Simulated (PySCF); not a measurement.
C2H6In (SMILES [CH3][In+][CH3]), charge +1, singlet, geometry from GFN2-xTB (such geometries of metal compounds can be far from the true shape) (core potentials on In); PySCF with MN15/def2-SV(P).

Starting point, a job that works:

Input for PySCF:
```python
from pyscf import gto, scf, dft

mol = gto.M(
    atom='''
In    0.000000    0.000000    0.000000
C     1.767999    0.264584   -1.433558
H     2.412420   -0.605902   -1.305081
H     2.270644    1.189597   -1.148548
H     1.353102    0.319627   -2.440713
C    -1.767999   -0.264584    1.433558
H    -2.257624   -1.200722    1.162551
H    -2.423557    0.595054    1.289344
H    -1.354984   -0.297654    2.442446
''',
    basis='def2-sv(p)',
    ecp={'In': 'def2-sv(p)'},
    charge=1,
    spin=0,
    verbose=5,
)

mf = dft.RKS(mol)
mf.xc = 'mn15'
mf.kernel()
mf.analyze()
```

It converges to -269.06362 Eh.

Edit:
```diff
     atom='''
-In    0.000000    0.000000    0.000000
-C     1.767999    0.264584   -1.433558
-H     2.412420   -0.605902   -1.305081
-H     2.270644    1.189597   -1.148548
-H     1.353102    0.319627   -2.440713
-C    -1.767999   -0.264584    1.433558
-H    -2.257624   -1.200722    1.162551
-H    -2.423557    0.595054    1.289344
-H    -1.354984   -0.297654    2.442446
+In    0.00000000    0.00000000    0.00000000
+C     1,76799887    0.26458391   -1.43355759
+H     2.41242023   -0.60590237   -1.30508096
+H     2.27064356    1.18959701   -1.14854782
+H     1.35310159    0.31962734   -2.44071297
+C    -1.76799887   -0.26458391    1.43355759
+H    -2.25762428   -1.20072172    1.16255120
+H    -2.42355682    0.59505423    1.28934408
+H    -1.35498428   -0.29765450    2.44244647
 ''',
```

Q: Predict the outcome of the edited job.

A: A coordinate of atom 2 has a decimal comma. The run doesn't converge: `SCF not converged.`.

Edit:
```diff
 mf.xc = 'mn15'
-mf.kernel()
-mf.analyze()
+mf.kernel
+print('E =', mf.e_tot)
```

Q: What happens when this is run?

A: mf.kernel was named but not called. No SCF is run; the script ends without an error and prints an energy of 0.

Edit:
```diff
     atom='''
-In    0.000000    0.000000    0.000000
-C     1.767999    0.264584   -1.433558
-H     2.412420   -0.605902   -1.305081
-H     2.270644    1.189597   -1.148548
-H     1.353102    0.319627   -2.440713
-C    -1.767999   -0.264584    1.433558
-H    -2.257624   -1.200722    1.162551
-H    -2.423557    0.595054    1.289344
-H    -1.354984   -0.297654    2.442446
+In    0.00000000    0.00000000    0.00000000
+C     1.76799887    0.26458391
+H     2.41242023   -0.60590237   -1.30508096
+H     2.27064356    1.18959701   -1.14854782
+H     1.35310159    0.31962734   -2.44071297
+C    -1.76799887   -0.26458391    1.43355759
+H    -2.25762428   -1.20072172    1.16255120
+H    -2.42355682    0.59505423    1.28934408
+H    -1.35498428   -0.29765450    2.44244647
 ''',
```

Q: What does the program do after this edit?

A: The z coordinate of atom 2 was lost. The program stops before any SCF cycle: `ValueError: Coordinates error in C     1.76799887    0.26458391`.

Edit:
```diff
 mf = dft.RKS(mol)
-mf.xc = 'mn15'
+mf.xc = 'm1n5'
 mf.kernel()
```

Q: What does the program do after this edit?

A: The functional is misspelt as m1n5. The program stops before any SCF cycle: `KeyError: "LibXCFunctional: name 'M1N5' not found."`.
